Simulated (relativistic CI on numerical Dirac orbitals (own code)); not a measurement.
## Crystal-field levels of Md³⁺, 5f12

Calculated by Dirac-Coulomb-Breit CI, orbitals from a KLI potential per configuration, QED by a radiative potential, valence Slater integrals scaled by 0.75, one configuration in a parametric crystal field (own radial code).

Field parameters in Wybourne normalisation; cubic f-shell fields have B⁴₄ = √(5/14) B⁴₀ and B⁶₄ = −√(7/2) B⁶₀. The field is a parameter set, without covalency.

S and J are read from ⟨S²⟩ = S(S + 1) and ⟨J²⟩ = J(J + 1) of each level; they are not fictitious spins.

Oh, B40 = 6120, B60 = 1990 cm⁻¹, the lowest 10 levels:

```
E (cm⁻¹)  Degeneracy  Irrep     S     J
     0.0           1     A1  0.96  5.79
     616           3     T1  0.97  5.89
    1064           3     T2  0.97  5.95
    1277           1     A2  0.98  6.00
    2566           3     T2  0.97  5.99
    2585           2      E  0.97  5.97
    3819           3     T2  0.72  4.06
    5416           2      E  0.78  4.04
    5538           3     T1  0.77  4.15
    5647           1     A1  0.75  4.27
```

Oh, B40 = -3770, B60 = -740 cm⁻¹, the lowest 10 levels:

| E (cm⁻¹) | Degeneracy | Irrep | S | J |
| --- | --- | --- | --- | --- |
| 0.0 | 2 | E | 0.98 | 5.99 |
| 77.6 | 3 | T2 | 0.98 | 6.00 |
| 666 | 1 | A2 | 0.98 | 6.00 |
| 765 | 1 | A1 | 0.95 | 5.78 |
| 837 | 3 | T1 | 0.96 | 5.89 |
| 839 | 3 | T2 | 0.98 | 5.99 |
| 3469 | 2 | E | 0.74 | 4.01 |
| 3628 | 3 | T1 | 0.75 | 4.16 |
| 3794 | 1 | A1 | 0.77 | 4.30 |
| 4377 | 3 | T2 | 0.76 | 4.02 |

D3d, B20 = -360, B40 = 1750, B43 = -4970, B60 = 1750, B63 = -720, B66 = 630 cm⁻¹, the lowest 10 levels:

| E (cm⁻¹) | Degeneracy | Irrep | S | J |
| --- | --- | --- | --- | --- |
| 0.0 | 1 | A1 | 0.97 | 5.91 |
| 168 | 2 | E | 0.97 | 5.94 |
| 329 | 1 | A2 | 0.98 | 5.96 |
| 357 | 2 | E | 0.98 | 5.98 |
| 810 | 1 | A1 | 0.95 | 5.80 |
| 880 | 1 | A2 | 0.96 | 5.87 |
| 1422 | 2 | E | 0.95 | 5.79 |
| 1446 | 2 | E | 0.97 | 5.97 |
| 1453 | 1 | A1 | 0.95 | 5.79 |
| 3684 | 1 | A1 | 0.78 | 4.54 |

The next free-ion level lies 3158 cm⁻¹ above the lowest; the field splits the ground level into components whose J stays near 6 as long as their spread is small against that gap.

Levels of this model without a field, named by their leading LS term (the scale mimics covalency, so terms lie below those of the real free ion): 3H_6 0, 3F_4 3158, 1D_2 12779, 3H_5 15206, 3F_4 18671, 3F_3 19548, 3P_0 28510, 3P_2 28835 cm⁻¹.
